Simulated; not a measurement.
Input file:

```yaml
crystal:
  periodic: [false, false, false]
  atoms:
    - { symbol: Sn, position_ang: [0.0, 0.0, 0.0] }
    - { symbol: H, position_ang: [0.0, 0.0, 2.09] }
    - { symbol: Cl, position_ang: [2.2726, 0.0, -0.8025] }
    - { symbol: H, position_ang: [-0.8195, 1.4198, -0.5794] }
    - { symbol: Cl, position_ang: [-1.1351, -1.9666, -0.8025] }
    - { symbol: O, position_ang: [1.1796, -1.7912, 0.7126] }
    - { symbol: H, position_ang: [0.6132, -2.6232, 0.6281] }
    - { symbol: H, position_ang: [0.5852, -0.8886, 1.9402] }
basis:
  gaussian: { orbitals: def2-SVP }
hamiltonian:
  xc: pbe0
  dispersion: d4
relax:
  f_tol: 0.15
  max_steps: 25
  restrain:
    - { distance: [0, 5], at: 1.96, k: 30.0 }
    - { distance: [7, 1], at: 0.66, k: 30.0 }
    - { distance: [0, 1], at: 2.94, k: 30.0 }
    - { distance: [7, 5], at: 2.21, k: 30.0 }
```

Run as:

```bash
$ dft run input.yaml --threads 2 --pin off --max-ram 3072MiB --backend cpu --events-out ev --progress --plain --runs-dir out
```

Hardware: 2 threads of Arm Neoverse V2, on a shared host.

Q: Roughly how long does this run take, and how much memory?

A: 53 s, with a peak of 0.23 GiB, for 22 ionic steps.
